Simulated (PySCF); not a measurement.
Isomers of [C5H8FO2]- (charge -1), one GFN2-xTB conformer each. Single-point energies are computed at PBE0/pcSseg-1 (PySCF, gas phase, no added dispersion term), electronic only.

Task: Rank them by PBE0/pcSseg-1 energy, lowest first (kcal/mol).
A. `[CH3:1][CH2:2][C@:3]([CH3:4])([F:5])[C:6](=[O:7])[O-:8]` (charge -1) with C1–C2–C3–C4 179°, C2–C3–C6–O7 117°
B. `[CH3:1][CH2:2][C@H:3]([F:4])[CH2:5][C:6](=[O:7])[O-:8]` (charge -1) with C1–C2–C3–F4 -61°, C2–C3–C5–C6 -69°, C3–C5–C6–O7 157°

Result: A (0.0), B (0.1).

Neighbours under 5.0 kcal/mol apart (CC[C@](C)(F)C(=O)[O-] and CC[C@H](F)CC(=O)[O-]) can change places with a better method, another conformer or zero-point energy. GFN2-xTB itself gives, in the same order: 1.8, 0.0. GFN2-xTB puts CC[C@H](F)CC(=O)[O-] lowest instead.

Cost: of two timed runs behind this (PBE0/pcSseg-1 NMR shielding; inputs of 16 atoms), the shorter took 23 s of wall time and the longer 51 s, on one thread of Intel Xeon at 2.7 GHz (where recorded). Some hosts were shared with other jobs.
